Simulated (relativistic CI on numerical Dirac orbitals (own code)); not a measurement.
What each ingredient does to the levels of No⁷⁷⁺

Base calculation: Dirac-Coulomb-Breit CI, separate exchange-only KLI orbitals for each configuration, model QED, unscaled Slater integrals.

Configuration list (outside the closed core [Ne]): 3s²3p⁶3d⁷, 3s²3p⁵3d⁸, 3s²3p⁴3d⁹, 3s3p⁶3d⁸, 3p⁶3d⁹, 3s3p⁵3d⁹, 3s²3p⁶3d⁶4s, 3s²3p⁶3d⁶4p, 3s²3p⁴3d⁸4s, 3s²3p⁶3d⁶4d, 3s²3p⁵3d⁷4s, 3s²3p⁶3d⁶4f, 3s²3p⁴3d⁸4p, 3s²3p⁴3d⁸4d, 3s²3p⁶3d⁵4s², 3s²3p⁵3d⁷4p, 3s3p⁵3d⁸4s, 3s²3p⁶3d⁵4s4p, 3s²3p⁵3d⁷4d, 3s3p⁵3d⁸4p, 3s²3p⁵3d⁷4f, 3s²3p⁶3d⁵4s4d, 3s²3p⁶3d⁶5s, 3s3p⁶3d⁷4s, 3s²3p⁵3d⁶4s², 3s3p⁵3d⁸4d, 3s²3p⁶3d⁶5p, 3s²3p⁶3d⁶5d, 3p⁶3d⁸4s, 3s²3p⁶3d⁶5f, 3s3p⁶3d⁷4p, 3p⁶3d⁸4p, 3s3p⁶3d⁶4s², 3s²3p⁵3d⁷5s. Levels of other configurations are missing.

Variants: (1) configuration mixing switched off. Shifts of the energy above 3s²3p⁶3d⁷ ⁴F9/2, in eV, for the lowest level and the first level of each name with at least 55 % of one term (blank where a level changes its place among those of its configuration and J or its character, or is not in the variant):

```tsv
Level	Base	Δ(1)
3s²3p⁶3d⁷ ⁴F9/2	0.00	0.00
3s²3p⁶3d⁷ ⁴F7/2	311.23	-0.25
3s²3p⁶3d⁷ ²H11/2	330.77	-0.39
3s²3p⁶3d⁷ ²F7/2	344.82	+0.31
3s²3p⁶3d⁷ ²F5/2	350.35	+0.48
3s²3p⁶3d⁷ ²D3/2	380.73	+1.53
3s²3p⁶3d⁷ ⁴F5/2	632.18	-0.17
3s²3p⁵3d⁸ ⁴G°11/2	842.69	-1.64
3s²3p⁵3d⁸ ⁴F°9/2	870.79	-0.87
3s²3p⁵3d⁸ ²P°1/2	890.92	-0.60
3s²3p⁵3d⁸ ²P°3/2	914.44	-0.20
3s²3p⁵3d⁸ ⁴G°9/2	1164.81	-1.58
3s²3p⁵3d⁸ ²H°11/2	1193.51	-1.54
3s²3p⁵3d⁸ ²G°9/2	1224.95	-0.93
3s²3p⁵3d⁸ ²F°5/2	1245.13	+0.24
3s²3p⁵3d⁸ ⁴D°1/2	1520.16	-0.33
3s²3p⁴3d⁹ ⁴F9/2	1740.44	-1.16
3s²3p⁴3d⁹ ²P1/2	1756.19	-0.14
3s²3p⁴3d⁹ ²D5/2	1784.99	-0.96
3s²3p⁴3d⁹ ⁴P1/2	2088.63	-0.43
3s²3p⁴3d⁹ ²D3/2	2120.90	-1.88
```

At this charge energies of transitions that change n are usually good to better than 1 %, and those within a shell (Δn = 0) to a few per cent.

Ionisation energy from the two ground configurations alone: base 10269 eV. The NIST ASD value (theoretical) is 10270 eV.

LS names give the leading component of a level, which can be under half, so a name can repeat, a term be missing and a line seem to break the LS rules.

Of two timed runs behind this, the shorter took 9.6 s of wall time and the longer 11 s, on one thread (processor not recorded).
